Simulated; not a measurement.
Question: Charge is removed step by step from the 4p down level of the cadmium ion Cd+, starting from [Ar] 3d10 4s2 4p(up 3, down 3) 4d10 5s1. Calculated with a radial shooting solver on a logarithmic mesh with Libxc functionals: scalar-relativistic Kohn-Sham, LDA (Slater exchange, Perdew-Wang correlation), spin-polarised, spherical densities, finite nucleus; open shells are filled with parallel spins first (spin-orbit coupling, left out, can overturn this in heavy ions); Fermi nuclear charge, rms radius 4.6087 fm. At the starting occupation the eigenvalue is -75.854 eV. Estimate the energy to remove one whole electron from this level, the eigenvalue at the end, and how far E(n) bends from a straight line.

Answer: Delta-SCF 83.614 eV; final eigenvalue -91.758 eV; the deviation from the straight line is -1.989 eV at 0.5 electron removed, the largest on the grid computed. Slater's transition state (half an electron removed) gives 83.588 eV. Integrating minus the eigenvalue over the occupation (Janak's theorem) gives 83.661 eV. In this scalar-relativistic scheme the density is built from large components alone, so the theorem holds only approximately. The mean slope of the eigenvalue, de/dn, is 15.9 eV per electron.

Cost: 11 timed runs behind this took 0.27 to 0.28 s of wall time each (median 0.28 s), on one thread (processor not recorded).
